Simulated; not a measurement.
```xyz
6

N     0.5575    1.9978   -1.4605
C     0.2787    1.0886   -0.8139
Ge   -0.1494   -0.4079    0.2729
F    -0.3754   -1.7598   -0.7362
F    -1.6382   -0.1076    1.0413
Cl    1.3269   -0.8110    1.6964
```

Total charge 0; spin multiplicity 1.

Problem. List the PBE0/def2-TZVPP orbital energies in eV. (Best estimate.)

Solution. Computed: Occupied: -10863.60, -2768.94, -1361.66, -1211.49, -1211.48, -1211.48, -674.84, -674.84, -392.87, -280.22, -260.77, -199.08, -198.91, -198.90, -174.57, -124.38, -124.37, -124.35, -37.70, -37.48, -37.24, -37.15, -37.15, -33.85, -33.16, -26.62, -24.55, -18.23, -15.18, -14.50, -14.00, -13.03, -12.92, -12.66, -12.37, -11.37, -11.16, -11.12, -10.75, -10.66. Lowest empty: -1.65, -1.64, -1.33, 1.56, 2.15, 2.40, 2.95, 3.56.
